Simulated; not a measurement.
`CO[SiH](F)[O][GeH3]` + `N=C(N)[SiH2]Cl` → `N=[C](N)[GeH3]` + `CO[SiH](F)O[SiH2]Cl`  (redistribution)

Program: an electronic-structure code. Geometries: PBE0-D4/def2-TZVP. ΔE: electronic, gas phase. CCSD(T)/CBS is the MP2 limit (def2-TZVPP, def2-QZVPP) plus CCSD(T) − MP2 in def2-TZVPP, frozen cores. Functionals use def2-TZVPP. B3LYP here is the variant with VWN-RPA as its local correlation; programs differ in this. For Ge outer-core shells are correlated without core-valence functions, which leaves a few kJ/mol of doubt a bond. Scalar relativity is left out up to krypton. Each species was taken in one conformer, which may not be the lowest.

```tsv
level	ΔE (kJ/mol)	difference from CCSD(T)/CBS
PBE-D4	-51.8	8.8
PBE0-D4	-54.9	5.7
B3LYP-D4	-57.3	3.3
ωB97X-V	-54.0	6.6
B2PLYP	-56.3	4.3
PBE	-50.6	10.0
PBE0	-53.7	6.9
HF/def2-TZVPP	-58.0	2.6
MP2/def2-TZVPP	-58.7	1.9
CCSD/def2-TZVPP	-59.4	1.2
HF/def2-QZVPP	-58.5	2.1
MP2/def2-QZVPP	-60.2	0.4
SCS-MP2/def2-QZVPP	-58.1	2.5
HF/CBS(def2)	-58.6	2.0
MP2/CBS(def2)	-60.9	-0.3
CCSD/CBS(def2)	-61.6	-1.0
CCSD(T)/CBS	-60.6	0
```

Largest T1 diagnostic among the species: 0.013.

From PBE to PBE0 (25 % exact exchange), in def2-TZVPP and without D4, ΔE moves by −3.1 kJ/mol.

CCSD(T)/CBS has its own doubt, a few kJ/mol and more with outer-core shells, so smaller differences from it don't rank the levels.

Wall times of runs on species here (10 to 13 atoms): PBE-D4/def2-TZVPP single point (4 runs), 2.2 to 4.8 s each on 2 to 4 threads, plus one NVIDIA H100 GPU for 2 of the runs; PBE0-D4/def2-TZVP vibrational analysis, 1.9 min on one NVIDIA H100 GPU, with 3 threads. They ran on AMD EPYC 7R13 or Arm Neoverse V1 (where recorded). Some hosts and some GPUs were shared, so the times are rough. The program was a development build.
